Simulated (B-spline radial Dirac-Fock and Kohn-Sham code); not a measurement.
Binding energies of Fr²⁺ at several levels of theory

System: francium as Fr²⁺, [Xe] 4f14 5d10 6s2 6p5.

The density-functional columns are spherical, spin-unpolarised Dirac-Kohn-Sham results without Breit or QED terms: −ε is minus the orbital energy of the initial state and ΔSCF the difference of two total energies. The reference in the last column comes from ΔSCF Dirac-Fock with Breit, self-energy and vacuum polarisation, finite nucleus, configuration average. All numbers are from an atomic code on a B-spline grid, in eV; a selection of levels is shown. For the 1s level of heavy atoms much of the gap between ΔSCF and the reference is the Breit and QED part, -605.4 eV here; for other levels the error of the functional can be larger.

| level | PBE −ε | PBE ΔSCF | LDA −ε | LDA ΔSCF | Dirac-Fock |
| --- | --- | --- | --- | --- | --- |
| K (1s) | 101117.1 | 101824.3 | 101040.8 | 101745.4 | 101148.3 |
| L1 (2s) | 18494.4 | 18628.6 | 18482.4 | 18617.0 | 18664.3 |
| L2 (2p1/2) | 17813.0 | 17988.1 | 17807.2 | 17982.3 | 17924.5 |
| L3 (2p3/2) | 14904.3 | 15044.7 | 14901.5 | 15042.0 | 15049.3 |
| M1 (3s) | 4573.4 | 4614.7 | 4570.2 | 4611.6 | 4678.5 |
| M2 (3p1/2) | 4261.5 | 4306.2 | 4260.2 | 4304.9 | 4346.2 |
| M3 (3p3/2) | 3601.5 | 3640.6 | 3601.0 | 3640.2 | 3687.5 |
| M4 (3d3/2) | 3093.1 | 3140.1 | 3093.2 | 3140.4 | 3155.8 |
| M5 (3d5/2) | 2955.5 | 3000.7 | 2955.7 | 3001.0 | 3020.7 |
| N1 (4s) | 1118.5 | 1137.8 | 1116.9 | 1136.2 | 1180.6 |
| N2 (4p1/2) | 979.9 | 999.3 | 979.2 | 998.6 | 1033.2 |
| N3 (4p3/2) | 813.0 | 830.9 | 812.1 | 830.1 | 865.2 |
| N4 (4d3/2) | 588.3 | 606.3 | 588.2 | 606.1 | 627.2 |
| N5 (4d5/2) | 557.2 | 574.8 | 557.1 | 574.7 | 595.9 |
| N6 (4f5/2) | 263.6 | 281.4 | 264.0 | 281.8 | 282.5 |
| N7 (4f7/2) | 256.0 | 273.5 | 256.3 | 273.9 | 275.2 |
| O1 (5s) | 236.7 | 247.3 | 236.9 | 247.5 | 260.6 |
| O2 (5p1/2) | 185.8 | 196.0 | 186.1 | 196.3 | 204.5 |
| O4 (5d3/2) | 76.34 | 84.87 | 76.52 | 85.07 | 84.75 |
| O5 (5d5/2) | 71.36 | 79.70 | 71.51 | 79.87 | 79.75 |
| P1 (6s) | 43.61 | 49.45 | 43.94 | 49.80 | 50.40 |
| P2,3 (6p) | 27.13 | 32.10 | 27.37 | 32.36 | 31.18 |

Question: Order the estimates of the K (1s) level by their distance from the Dirac-Fock value, nearest first.
A. PBE −ε
B. LDA −ε
C. PBE ΔSCF
D. LDA ΔSCF

Answer: A (31.3 eV), B (107.5 eV), D (597.0 eV), C (675.9 eV).

An eigenvalue near the reference for a deep level is a cancellation of errors: it lacks relaxation, carries self-interaction and omits Breit and QED terms.

Values without a named source are computed, but for edge energies of neutral atoms, which are taken from tables.

Cost: one of the runs behind this took 11 s (wall time) on one thread of Intel Xeon 6975P-C (Granite Rapids). The host was shared, so the time is rough.
